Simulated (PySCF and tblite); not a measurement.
Values are calculated unless marked as measured or tabulated.
Stationary points of C5HBrN2O2 at GFN2-xTB, in Å:

Structure A

```
 1 N     1.832    2.105   -1.105
 2 C     1.593    1.176   -0.483
 3 C     1.485   -0.011    0.352
 4 O     2.464   -0.454    0.906
 5 C     0.165   -0.625    0.479
 6 Br    0.173   -2.185    1.588
 7 C    -1.016   -0.233   -0.075
 8 O    -2.174   -0.859    0.095
 9 C    -1.118    0.921   -0.908
10 N    -1.292    1.829   -1.581
11 H    -2.076   -1.641    0.668
```

Structure B

```
 1 N     3.532   -0.363   -0.683
 2 C     2.483    0.032   -0.456
 3 C     1.166    0.577   -0.166
 4 O     0.980    1.764   -0.026
 5 C     0.105   -0.423   -0.060
 6 Br    0.546   -2.269   -0.304
 7 C    -1.191   -0.095    0.209
 8 O    -2.192   -0.954    0.321
 9 C    -1.569    1.272    0.395
10 N    -1.961    2.334    0.556
11 H    -1.893   -1.871    0.187
```

Structure C

```
 1 N     2.429    0.546   -1.852
 2 C     1.957    0.512   -0.811
 3 C     1.309    0.393    0.486
 4 O     1.683    0.922    1.492
 5 C     0.134   -0.539    0.390
 6 Br    0.560   -2.361    0.769
 7 C    -1.117   -0.168    0.058
 8 O    -2.186   -0.963   -0.037
 9 C    -1.334    1.214   -0.222
10 N    -1.478    2.327   -0.445
11 H    -1.957   -1.883    0.170
```

Level: BP86/pcSseg-1 + D3(BJ) on GFN2-xTB stationary points, with GFN2-xTB thermal terms.

**Question.** Which structure is a saddle point, and along which motion?

**Answer.** C: one imaginary mode (51i cm⁻¹ at GFN2-xTB, mostly on N1, O4, C2), along the rotation about the C3–C5 bond (torsion C2–C3–C5–Br6 from 0° to 179°, rising).

**Question.** Give their symmetry and energies above the lowest.

**Answer.** A Cs, 1.2 kcal/mol; B Cs, 0.0 kcal/mol; C C1, 8.3 kcal/mol.

Spin–orbit effects of heavy atoms on shieldings are missing.

The calculation behind this (11 atoms in its input) took 2.5 min on one thread of Arm Neoverse V1, with a peak memory of 0.76 GiB. The host was shared with other jobs.
